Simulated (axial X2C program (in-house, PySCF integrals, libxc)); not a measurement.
**Spin–orbit effects down a group: molecules with C, CCSD(T)**

Calculated with an in-house relativistic program for diatomic molecules, spin-free (one-electron X2C) or two-component (2c: spin–orbit coupling with atomic mean-field Coulomb and Gaunt terms, which also bring small scalar terms), in Dyall basis sets with cores contracted in-house; open shells are unrestricted.

Basis sets: C dyall-v3z, Cs dyall-cv3z, Fr dyall-cv3z, K dyall-cv3z, Li dyall-cv3z, Rb dyall-cv3z. Frozen shells (counts by l): LiC C 1s, Li 1s, 5 electrons correlated; KC K 2s1p, C 1s, 13 electrons correlated; RbC Rb 3s2p1d, C 1s, 13 electrons correlated; CsC Cs 4s3p2d, C 1s, 13 electrons correlated; FrC Fr 5s4p3d1f, C 1s, 13 electrons correlated. Coupled cluster in natural virtuals with an MP2 remainder. Where the outer core of a metal is frozen, bonds come out longer and ionisation energies lower. Frozen cores can differ along the series, which adds to the trend.

| molecule | spin-free state | Re (Å) | ωe (cm⁻¹) | De (eV) | 2c state | Re 2c (Å) | ωe 2c (cm⁻¹) | De 2c (eV) |
| --- | --- | --- | --- | --- | --- | --- | --- | --- |
| LiC | M_S = 3/2, Λ = 0 | 1.895 | 687.9 | 2.55 | Ω = 3/2 | 1.895 | 687.8 | 2.55 |
| KC | M_S = 3/2, Λ = 0 | 2.534 | 364.2 | 1.99 | Ω = 3/2 | 2.534 | 364.5 | 1.99 |
| RbC | M_S = 3/2, Λ = 0 | 2.648 | 327.7 | 1.98 | Ω = 3/2 | 2.648 | 327.8 | 1.98 |
| CsC | M_S = 3/2, Λ = 0 | 2.752 | 307.6 | 2.14 | Ω = 3/2 | 2.751 | 307.8 | 2.14 |
| FrC | M_S = 3/2, Λ = 0 | 2.814 | 299.9 | 1.95 | Ω = 3/2 | 2.806 | 301.7 | 1.96 |

Each entry is the lowest single determinant of a limited PBE0 search at one distance. De goes to single-determinant-based atoms at the same level (for ions the charge split of lowest energy) and is withheld (n/a) where an atom does not fit its ground term or J level. Main or longest-lived isotopes. One determinant is a doubtful description, or other states lie close, for LiC, KC, RbC, CsC, FrC; these need not be ground states, and all values refer to the states named. With several unpaired electrons the Ω given is that of one determinant, not necessarily of the lowest component. Some light 2c atoms are not at their ground J level, so De misses part of their lowering (0.04 eV or less).

Run times: 10 timed runs behind this (inputs of 2 atoms) needed 2.1 to 70 s of wall time each (median 34 s), on one thread of various AMD EPYC and Arm Neoverse processors (where recorded). Some hosts were shared with other jobs, which can slow a run.
